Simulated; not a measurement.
A set of 12 reactions (redistribution), with CCSD(T)/CBS values in kJ/mol:

```tsv
reaction	ΔE
`[OH][Ti]([OH])([SeH])[SeH]` + `[CH3][GeH]([OH])[Cl]` → `[CH3][GeH]([Cl])[SeH]` + `[OH][Ti]([OH])([OH])[SeH]`	-34.4
`CC[N](C)[Ti]([Cl])([Cl])[Cl]` + `C[Se][InH][Cl]` → `C[Se][Ti]([Cl])([Cl])[Cl]` + `CC[N](C)[InH][Cl]`	100.5
`C[O][Ge]([NH2])([O]C)[O]C` + `OC1BN1` → `C[O][Ge]([OH])([O]C)[O]C` + `NC1BN1`	-28.4
`C[O][Ge]([NH2])([O]C)[O]C` + `Cl[SiH2]/C=C\[Si](Cl)(Cl)Cl` → `C[O][Ge]([O]C)([O]C)[Si](Cl)(Cl)Cl` + `N/C=C/[SiH2]Cl`	39.2
`[OH][Ti]([OH])([SeH])[SeH]` + `O[SiH2]F` → `[OH][Ti]([OH])([OH])[SeH]` + `F[SiH2][SeH]`	36.8
`CC[N](C)[Ti]([Cl])([Cl])[Cl]` + `[SH][Hf]([Cl])([Cl])[Cl]` → `[SH][Ti]([Cl])([Cl])[Cl]` + `CC[N](C)[Hf]([Cl])([Cl])[Cl]`	29.8
`[OH][Ti]([OH])([SeH])[SeH]` + `[OH][SnH2][SH]` → `[SH][SnH2][SeH]` + `[OH][Ti]([OH])([OH])[SeH]`	-66.3
`C[O][Ge]([NH2])([O]C)[O]C` + `C[Se][AlH2]` → `C[O][Ge]([O]C)([O]C)[Se]C` + `[NH2][AlH2]`	-23.7
`C[O][Ge]([NH2])([O]C)[O]C` + `C[O][SnH3]` → `C[O][Ge]([O]C)([O]C)[O]C` + `[NH2][SnH3]`	4.7
`C[O][Sc]([NH2])[NH2]` + `B[SiH2]CF` → `[NH2][Sc]([NH2])[F]` + `B[SiH2]COC`	-67.5
`[OH][Ti]([OH])([SeH])[SeH]` + `C[O][Ge]([OH])([F])[Cl]` → `C[O][Ge]([F])([Cl])[SeH]` + `[OH][Ti]([OH])([OH])[SeH]`	-29.7
`C[O][Sc]([NH2])[NH2]` + `[CH3][Al]([OH])[SiH2]F` → `C[O][Sc]([NH2])[OH]` + `[CH3][Al]([NH2])[SiH2]F`	-32.0
```

Isolated molecules relaxed with PBE0-D4/def2-TZVP; ΔE leaves out vibrations. CCSD(T)/CBS adds triple-zeta CCSD(T) − MP2 to the extrapolated MP2 energy (def2 sets, frozen cores). This one scheme is used for every species. Double bonds are as drawn, so ΔE can hold a change between cis and trans. DFT in def2-TZVPP. B3LYP here is the variant with VWN-RPA as its local correlation; programs differ in this. Elements past krypton have def2 core potentials. For Ge, Hf, In, Sc, Se, Sn, Ti outer-core shells are correlated without core-valence functions, which leaves a few kJ/mol of doubt a bond. Scalar relativity is left out up to krypton. Each species was taken in one conformer, which may not be the lowest.

**Question.** Give the mean, mean absolute and largest difference (level minus CCSD(T)/CBS, kJ/mol) for: PBE0-D4, B3LYP-D4, ωB97X-V, ωB97M-V, PBE, r2SCAN, B3LYP, HF/def2-TZVPP, MP2/def2-TZVPP, CCSD/def2-TZVPP, HF/def2-QZVPP, MP2/def2-QZVPP, MP2/CBS(def2), CCSD/CBS(def2). (Estimate.)

**Answer.** The calculation gave: 
```json
{"level": "PBE0-D4", "mean": "-5.8", "mean absolute": "7.1", "largest": "-28.1"}
{"level": "B3LYP-D4", "mean": "-5.8", "mean absolute": "6.6", "largest": "-22.8"}
{"level": "ωB97X-V", "mean": "-5.4", "mean absolute": "7.2", "largest": "-15.2"}
{"level": "ωB97M-V", "mean": "-4.7", "mean absolute": "6.3", "largest": "-11.7"}
{"level": "PBE", "mean": "-8.7", "mean absolute": "9.4", "largest": "-42.2"}
{"level": "r2SCAN", "mean": "-5.4", "mean absolute": "5.7", "largest": "-24.4"}
{"level": "B3LYP", "mean": "-6.1", "mean absolute": "6.7", "largest": "-27.9"}
{"level": "HF/def2-TZVPP", "mean": "-1.4", "mean absolute": "8.3", "largest": "-23.0"}
{"level": "MP2/def2-TZVPP", "mean": "1.2", "mean absolute": "6.3", "largest": "12.2"}
{"level": "CCSD/def2-TZVPP", "mean": "-1.9", "mean absolute": "4.1", "largest": "-7.9"}
{"level": "HF/def2-QZVPP", "mean": "-1.4", "mean absolute": "8.0", "largest": "-22.1"}
{"level": "MP2/def2-QZVPP", "mean": "1.5", "mean absolute": "5.5", "largest": "11.9"}
{"level": "MP2/CBS(def2)", "mean": "1.8", "mean absolute": "4.8", "largest": "11.2"}
{"level": "CCSD/CBS(def2)", "mean": "-1.3", "mean absolute": "3.9", "largest": "-9.6"}
```

The largest T1 diagnostic in the set is 0.026, for `[SH][Ti]([Cl])([Cl])[Cl]` (customary mark 0.02).

CCSD(T)/CBS is a level of theory with its own doubt, and the functionals carry their triple-zeta basis error, so these figures describe this set and don't rank the functionals.

Wall times of runs on species here (6 to 21 atoms): PBE0-D4/def2-TZVPP single point (37 runs), 1.4 to 12 s each on 2 to 6 threads, plus one NVIDIA H100 GPU for 13 of the runs; wB97X-V/def2-TZVPP single point (37 runs), 2.8 to 18 s each on 2 to 6 threads, plus one NVIDIA H100 GPU for 13 of the runs; wB97M-V/def2-TZVPP single point (37 runs), 3.5 to 27 s each on 2 to 6 threads, plus one NVIDIA H100 GPU for 13 of the runs; MP2/def2-QZVPP single point (33 runs), 4.6 to 34 s each on 2 to 6 threads, plus one NVIDIA H100 GPU for 14 of the runs; PBE0-D4/def2-TZVP relaxation (37 runs), 10 s to 1.7 min each on 2 to 6 threads, plus one NVIDIA H100 GPU for 14 of the runs; PBE0-D4/def2-TZVP vibrational analysis (23 runs), 38 s to 4.1 min each on 2 to 4 threads, plus one NVIDIA H100 GPU for 4 of the runs. They ran on various AMD EPYC, Arm Neoverse and Intel Xeon processors (where recorded). Some hosts and some GPUs were shared with other jobs. The program was a development build.
